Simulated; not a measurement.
Results of a calculation; reference values are marked as such.
Task: Valence configurations of neutral copernicium (all share [Rn]). Level of theory: scalar-relativistic Kohn-Sham, PBE, spin-polarised, spherical densities, finite nucleus; open shells are filled with parallel spins first (spin-orbit coupling, left out, can overturn this in heavy ions); Fermi nuclear charge, rms radius 6.07 fm (estimated from 0.836 A^(1/3) + 0.57 fm) (a radial shooting solver on a logarithmic mesh with Libxc functionals). Order these by energy: 5f13 6d10 7s1 7p2; 5f14 6d10 7p2; 5f13 6d10 7p3; 5f14 6d9 7s2 7p1; 5f14 6d10 7s1 7p1; 5f14 6d10 7s2; 5f14 6d8 7s2 7p2; 5f13 6d10 7s2 7p1; 5f14 6d9.5 7s2 7p0.5; 5f12 6d10 7s2 7p2.

Result: From the lowest, in eV above it: 5f14 6d10 7s2 0.000; 5f14 6d9.5 7s2 7p0.5 3.815; 5f14 6d9 7s2 7p1 8.064; 5f14 6d10 7s1 7p1 8.365; 5f14 6d8 7s2 7p2 17.708; 5f14 6d10 7p2 17.962; 5f13 6d10 7s2 7p1 76.315; 5f13 6d10 7s1 7p2 85.720; 5f13 6d10 7p3 96.648; 5f12 6d10 7s2 7p2 161.93. A standard periodic table (an extrapolation for this element) lists [Rn] 5f14 6d10 7s2 as the ground configuration; this level of theory agrees among the configurations tried. The energies are those of spherical high-spin densities, not of single terms.

Timing: 10 timed runs behind this took 0.48 to 0.5 s of wall time each (median 0.49 s), on one thread (processor not recorded).
